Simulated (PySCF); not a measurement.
## Finite-field polarisability of Cl⁺ (chlorine, charge +1)

[Ne] 3s2 3p4, high-spin 3P determinant. All numbers are calculated (PySCF 2.14, no relativity, point nucleus, in def2-TZVPPD). Frozen: [Ne]. Energy changes in a uniform field (μhartree):

```
axis  F (au)        HF       MP2      CCSD   CCSD(T)
   x  0.0049  -101.038   -99.756   -99.108   -99.082
   x  0.0098  -404.199  -399.079  -396.485  -396.381
   y  0.0048  -101.387  -101.225  -100.869  -100.980
   y  0.0096  -405.666  -405.030  -403.599  -404.048
```

By symmetry the remaining axis equals x.

(1) Derive α along x at CCSD(T) from the two fields.

(2) And the mean polarisability at each level?

## Answers

(1) With ΔE = −αF²/2 − γF⁴/24, α = −(16 ΔE(F) − ΔE(2F))/(6F²) = 8.253 bohr³.

(2) The components xx, yy, zz at CCSD(T) are 8.253, 8.765, 8.253, the third axis being equal by symmetry to one of the two computed. Means: HF 8.544, MP2 8.468, CCSD 8.422, CCSD(T) 8.424 bohr³.
